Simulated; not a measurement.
Values are calculated unless marked as measured or tabulated.
Pa I, configuration [Rn] 5f2 6d1 7s2 (the NIST ground configuration).

Code: a radial shooting solver on a logarithmic mesh with Libxc functionals. Model: non-relativistic Kohn-Sham, HCTH/407, spin-polarised, spherical densities, point nucleus; open shells are filled with parallel spins first (spin-orbit coupling, left out, can overturn this in heavy ions); relativity is left out, which matters for an element this heavy.

Energy parts (Ry):
total: -50053.7488
kinetic: 50043.6049
electron-nucleus: -118727.9409
Hartree: 19517.7525
exchange-correlation: -887.1653

Orbitals (lengths in bohr, moments of r in powers of bohr):
orbital  occ.  eigenvalue (Ry)      <r>
1s up       1        -7216.107  0.01662
1s down     1        -7216.107  0.01662
2s up       1        -1249.177  0.06959
2s down     1        -1249.174  0.06959
2p up       3        -1208.356  0.05868
2p down     3        -1208.355  0.05868
3s up       1        -313.5586   0.1734
3s down     1        -313.5389   0.1734
3p up       3        -293.5930   0.1645
3p down     3        -293.5749   0.1645
3d up       5        -256.2491   0.1425
3d down     5        -256.2353   0.1425
4s up       1        -78.45081   0.3709
4s down     1        -78.44213   0.3709
4p up       3        -69.27410   0.3705
4p down     3        -69.26483   0.3705
4d up       5        -52.16446   0.3671
4d down     5        -52.15333   0.3671
4f up       7        -28.47774   0.3552
4f down     7        -28.46101   0.3552
5s up       1        -17.08069   0.7704
5s down     1        -17.00113   0.7693
5p up       3        -13.56865   0.8046
5p down     3        -13.48270   0.8032
5d up       5         -7.45660   0.8993
5d down     5         -7.35651   0.8974
5f up       2         -0.72540    1.350
5f down     0         -0.60962    1.358
6s up       1         -2.64035    1.713
6s down     1         -2.53229    1.720
6p up       3         -1.66044    1.925
6p down     3         -1.56092    1.934
6d up       1         -0.31589    2.911
6d down     0         -0.24358    3.079
7s up       1         -0.26187    4.724
7s down     1         -0.23284    4.975

The highest occupied level is 7s down at -3.168 eV. The configuration is held as typed, so some empty levels lie below it. The density falls to 0.001 e/bohr^3 at r = 5.58 bohr. The spin density at the nucleus is 0.698 e/bohr^3 (1s 0.003, 2s -0.117, 3s -0.274, 4s 0.106, 5s -1.688, 6s 1.134, 7s 1.533). For comparison, the ionisation energy in NIST's Atomic Spectra Database is 5.9 eV (semi-empirical). In exact Kohn-Sham theory the highest level is minus the ionisation energy, but local and semilocal functionals leave it too shallow, through self-interaction and a potential that decays too fast; potentials with the right tail come closer. Summed over all electrons, <r^2> = 119.6 bohr^2, which gives a Langevin (diamagnetic) susceptibility term of -94.7 x 10^-6 cm^3/mol. Virial ratio -V/T = 2.00020. The electron density at the nucleus is 5.432e+05 e/bohr^3. Spin moment in Bohr magnetons: 3.

The run behind this took 0.27 s on one thread (processor not recorded).
